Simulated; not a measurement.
`[OH][GeH2][C]#C[SiH](O)F` + `O[SiH](O)O` → `O[SiH](F)[Si](O)(O)O` + `C#[C][GeH2][OH]`  (formal exchange of groups at the Si–C bond)

Computed with an electronic-structure code on PBE0-D4/def2-TZVP structures; ΔE is electronic, products minus reactants. CCSD(T)/CBS adds triple-zeta CCSD(T) − MP2 to the extrapolated MP2 energy (def2 sets, frozen cores). Functionals use def2-TZVPP. B3LYP here is the variant with VWN-RPA as its local correlation; programs differ in this. For Ge outer-core shells are correlated without core-valence functions, which leaves a few kJ/mol of doubt a bond. Scalar relativity is left out up to krypton. One conformer a species, not always the lowest.

```csv
level,ΔE (kJ/mol)
B3LYP-D4,62.9
ωB97X-V,62.6
ωB97M-V,69.8
r2SCAN,68.9
MP2/def2-TZVPP,80.5
MP2/def2-QZVPP,79.1
SCS-MP2/def2-QZVPP,79.1
CCSD/CBS(def2),70.3
```

Problem. What does CCSD(T)/CBS give? (Best estimate.)

Solution. The program gave: +69.7 kJ/mol. The listed levels differ from it by -6.8, -7.1, 0.1, -0.8, 10.8, 9.4, 9.4, 0.6 kJ/mol.

Largest T1 diagnostic among the species: 0.012.

In def2-TZVPP, CCSD(T) changes the Hartree–Fock value by −11.2 kJ/mol (the triples alone add −0.6 kJ/mol) and MP2 changes it by −3.3 kJ/mol. The D4 term adds −6.0 kJ/mol with B3LYP and −3.4 kJ/mol with PBE0; it sums over pairs of atoms, weighted by their polarisabilities, and B3LYP, whose exchange is more repulsive, gets the larger term. From PBE to PBE0 (25 % exact exchange), in def2-TZVPP and without D4, ΔE moves by +5.8 kJ/mol.

CCSD(T)/CBS has its own doubt, a few kJ/mol and more with outer-core shells, so smaller differences from it don't rank the levels.

Wall times of runs on species here (8 to 12 atoms): PBE0-D4/def2-TZVPP single point (4 runs), 2.6 to 7.5 s each on 2 threads, plus one NVIDIA H100 GPU for 2 of the runs; PBE0-D4/def2-TZVP vibrational analysis (2 runs), 90 s to 2.4 min each on 2 threads. They ran on AMD EPYC 7R13 or Arm Neoverse V1 (where recorded). Some hosts and some GPUs were shared with other jobs. The program was a development build.
